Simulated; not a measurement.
Results of a calculation; reference values are marked as such.
Code: a radial shooting solver on a logarithmic mesh with Libxc functionals. Model: scalar-relativistic Kohn-Sham, LDA (Slater exchange, Perdew-Wang correlation), spin-polarised, spherical densities, finite nucleus; open shells are filled with parallel spins first (spin-orbit coupling, left out, can overturn this in heavy ions); Fermi nuclear charge, rms radius of each element as measured or else 0.836 A^(1/3) + 0.57 fm. Each species is in its NIST ground configuration. Rank Pa4+, Ra4+, Rn4+, Tl4+, Ac4+, U4+, Th4+, Po4+, Pb4+, Bi4+, At4+, Fr4+ by Delta-SCF ionisation energy (eV), largest first.

Answer. Pb4+ 69.872, Tl4+ 67.099, Th4+ 61.084, Po4+ 59.924, Ac4+ 57.995, Bi4+ 57.278, Ra4+ 54.773, Fr4+ 53.996, Rn4+ 50.954, U4+ 48.116, At4+ 47.757, Pa4+ 45.877.

Time and hardware: 24 timed runs behind this took 0.32 to 0.4 s of wall time each (median 0.36 s), on one thread (processor not recorded).
